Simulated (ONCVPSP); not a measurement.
Building the ONCV potential for dysprosium (PBEsol, scalar-relativistic).

- Element: dysprosium
- Generator: ONCVPSP 4.0.1
- Type: optimised norm-conserving Vanderbilt (ONCV)
- Functional: PBEsol
- Relativity: scalar-relativistic
- Frozen core: [Kr] 4d10
- Valence charge: 20
- Reference configuration: 4f10 5s2 5p6 5d1 6s1
- Partial waves: 5s+6s: rc 2.20 bohr, ncon 5, nbas 10, qcut 4.7 1/bohr, 2 projectors; 5p: rc 1.40 bohr, ncon 3, nbas 7, qcut 6.3 1/bohr, 2 projectors, debl 1 Ha; 5d: rc 2.55 bohr, ncon 4, nbas 7, qcut 3.9 1/bohr, 2 projectors, debl 2.6 Ha; 4f: rc 0.90 bohr, ncon 4, nbas 8, qcut 17 1/bohr, 2 projectors, debl 2.6 Ha
- Local potential: polynomial inside 0.60 bohr (lpopt 5, dvloc0 0 Ha)
- Core correction: polynomial model core, fcfact 0.6

All-electron outer shells of the reference configuration (PBEsol, scalar-relativistic, ld1.x):

| shell | level (eV) | outermost node (bohr) | outermost maximum (bohr) |
| --- | --- | --- | --- |
| 4d | -152.20 | 0.26 | 0.53 |
| 5s | -48.16 | 0.63 | 1.16 |
| 5p | -24.65 | 0.67 | 1.33 |
| 6s | -3.56 | 1.58 | 3.53 |
| 4f | -2.44 | – | 0.54 |
| 5d | -0.89 | 0.76 | 2.19 |

Q: Is a potential produced?

A: No. ONCVPSP 4.0.1 stopped with "sratom123: lschfb convergence ERROR n,l,iter= 4 3 4": the all-electron bound-state solver failed for one shell.

The ONCVPSP run behind this lasted 0.05 s of wall time on one thread (processor not recorded).
